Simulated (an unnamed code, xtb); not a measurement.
One start relaxed at several levels (xtb for GFN2-xTB, else the unnamed code in def2-TZVPD; the unnamed code runs restricted): [pentafluorosilicate]− (intended: SMILES F[Si-](F)(F)(F)F), positions of Si2 and F5 exchanged.

```xyz
6

F      0.9331    -1.3669    -0.0676
Si    -1.4421    -0.5589     0.2301
F      0.1211     0.0591    -1.6512
F      0.5786     0.2116     1.5399
F      0.0430     0.0174    -0.0075
F     -0.2336     1.6378    -0.0435
```
Charge -1, spin multiplicity 1.

The start has about C4v symmetry, which a relaxation tends to keep; saddle points are then followed down their imaginary modes, and whether a run stops on one can hang on numerical noise. Bonds are judged by distance (1.2 times the sum of covalent radii, 1.32 for bridging hydrogen, 1.5 where pieces are held stiffly; atoms across a flat four-ring of two O, N, S or halogen bridges, and doubly bridged s-block atoms, are not joined).

```csv
level,first stationary point,lowering from it (kcal/mol),final structure,point group,F–Si bonds (Å),lowest mode (cm⁻¹),"rough cost (core-s, shared machine)"
GFN2-xTB,"first-order saddle, 57i cm⁻¹",1.0,same bonds,D3h,1.628 to 1.654,84,-
PBE,"first-order saddle, 96i cm⁻¹",2.9,same bonds,D3h,1.649 to 1.691,133,600
B3LYP (VWN5),minimum,0.0,same bonds,D3h,…,…,700
```

Problem. Estimate the withheld B3LYP (VWN5) entries.

Solution. 
- B3LYP (VWN5), F–Si bonds (Å): 1.634 to 1.678
- B3LYP (VWN5), lowest mode (cm⁻¹): 140

GFN2-xTB, PBE: The first stationary point is a square pyramid; the lowering comes from following its imaginary mode to the trigonal bipyramid (Berry pseudorotation).
